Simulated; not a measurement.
Gas-phase electronic energies from the program, PBE0-D4/def2-TZVP geometries. CCSD(T)/CBS is the MP2 limit (def2-TZVPP, def2-QZVPP) plus CCSD(T) − MP2 in def2-TZVPP, frozen cores. Elements past krypton have def2 core potentials. For Br, In outer-core shells are correlated without core-valence functions, which leaves a few kJ/mol of doubt a bond. Scalar relativity is left out up to krypton. Each species was taken in one conformer, which may not be the lowest.

Reaction (redistribution): `FC[SiH2]Br` + `C[CH2][In]([NH2])[CH](C)C` → `N[SiH](Br)CF` + `C[CH2][InH][CH](C)C`

```
                    species  CCSD(T)/CBS(def2) energy (Eh)
               `FC[SiH2]Br`                    -3002.67960
`C[CH2][In]([NH2])[CH](C)C`                     -443.21716
             `N[SiH](Br)CF`                    -3058.02957
      `C[CH2][InH][CH](C)C`                     -387.88001
```

Work out ΔE.

ΔE = (-3058.02957) + (-387.88001) − (-3002.67960) − (-443.21716) = -0.01282 Eh = -8.0 kcal/mol.

Largest T1 diagnostic among the species: 0.012.

The D4 term adds −1.0 kcal/mol with B3LYP and −0.5 kcal/mol with PBE0; it sums over pairs of atoms, weighted by their polarisabilities, and B3LYP, whose exchange is more repulsive, gets the larger term. In def2-TZVPP, CCSD(T) changes the Hartree–Fock value by +2.7 kcal/mol (the triples alone add +0.5 kcal/mol) and MP2 changes it by +3.2 kcal/mol.

B3LYP here is the variant with VWN-RPA as its local correlation; programs differ in this.

Wall times of runs on species here (8 to 21 atoms): PBE0-D4/def2-TZVPP single point (4 runs), 2.3 to 3.3 s each on 2 to 4 threads, plus one NVIDIA H100 GPU for 2 of the runs; PBE0-D4/def2-TZVP vibrational analysis, 93 s on 4 threads. They ran on various AMD EPYC and Arm Neoverse processors. The hosts and some GPUs were shared, so the times are rough. The program was a development build.
